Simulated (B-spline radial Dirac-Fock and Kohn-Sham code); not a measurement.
# Binding energies of Cf⁷⁹⁺

System: Cf⁷⁹⁺ in the configuration 1s2 2s2 2p6 3s2 3p6 3d1; nuclear rms radius 5.8435 fm (A = 251).

Input file task.json (cfg lists n, l and occupation; rrms is the nuclear radius in fm):

```json
{"items": [{
  "Z": 98,
  "q": 79,
  "cfg": [[1, 0, 2], [2, 0, 2], [2, 1, 6], [3, 0, 2], [3, 1, 6], [3, 2, 1]],
  "A": 251,
  "rrms": 5.8435,
  "do": ["binding"]
}]}
```

Command: `python xray_run.py task.json out`

Level of theory: relaxed Dirac-Fock hole states (ΔSCF) with Breit and QED corrections and a finite nucleus; a radial atomic solver. No correlation. Energies are counted from the vacuum level.

All terms are in eV, carry their sign (relaxation lowers the binding energy) and add up to the binding energy; ⟨r⟩ is the mean radius of the orbital in the initial state.

```csv
subshell,−ε (Koopmans),relaxation,Breit,QED,binding energy,⟨r⟩ (bohr)
K (1s),143054.5,-45.74,-601.50,-322.33,142084.9,0.012
L1 (2s),33088.3,-10.92,-77.05,-56.74,32943.6,0.051
L2 (2p1/2),32243.3,-14.92,-124.38,-6.74,32097.3,0.041
L3 (2p3/2),26893.9,-10.40,-60.68,-8.27,26814.5,0.051
M1 (3s),12899.2,-1.43,-18.67,-14.91,12864.2,0.127
M2 (3p1/2),12552.4,-1.89,-30.33,-2.46,12517.7,0.118
M3 (3p3/2),11133.5,-1.28,-14.73,-2.81,?,0.135
"M4,5 (3d)",10582.8,-1.70,-8.79,0.17,10572.5,0.119
```

**Question.** Which binding energy belongs in the row of M3 (3p3/2)?

**Answer.** 11114.7 eV, the sum of the terms in that row (to rounding).

For the deepest level, K (1s), the Breit terms make up -0.423 % of the binding energy, QED -0.227 % and orbital relaxation -0.032 %.

Spin-orbit splittings: 2p 5282.8 eV, 3p 1403.0 eV.

Going to the tabulated ground configuration of the next ion removes an electron from M4,5 (3d), computed at 10572.5 eV. NIST lists 10740 ± 140 eV as the ionisation energy of this species (theoretical), +167.52 eV from the computed value. Where a p, d or f shell is open in either ion the computed value averages over both j values and all terms, while the table refers to the lowest levels; that difference holds spin-orbit splitting (largest in heavy or highly charged ions), term energies where several electrons share open shells, and correlation, and it can reach 10 % or more.
